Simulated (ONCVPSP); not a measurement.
Pseudopotential generation for Lu (Z = 71): ONCV, PBEsol, scalar-relativistic.

lutetium (Lu), optimised norm-conserving Vanderbilt (ONCV), made with ONCVPSP 4.0.1 (PBEsol, scalar-relativistic). Core [Xe] 4f14, reference 5d2 6s1. Waves: 6s: rc 2.90 bohr, ncon 4, nbas 9, qcut 2.8 1/bohr, 2 projectors, debl 2 Ha; p scattering state at 0.04 Ha: rc 2.50 bohr, ncon 4, nbas 7, qcut 2.8 1/bohr, 2 projectors, debl 1.6 Ha; 5d: rc 2.55 bohr, ncon 4, nbas 9, qcut 7.4 1/bohr, 2 projectors, debl 3.8 Ha. Local part: polynomial inside 2.25 bohr (lpopt 4, dvloc0 0 Ha). Core correction: polynomial model core, fcfact 0.7.

Question: Does this generation succeed?

Answer: No. ONCVPSP 4.0.1 stopped with "ERROR pspot: first pseudo wave function has node, program will stop": the optimised pseudo-wave of the first projector has a node, so the radial equation cannot be inverted for a potential. It happened in the s channel.

Cost: the ONCVPSP run behind this lasted 0.79 s of wall time on one thread (processor not recorded).
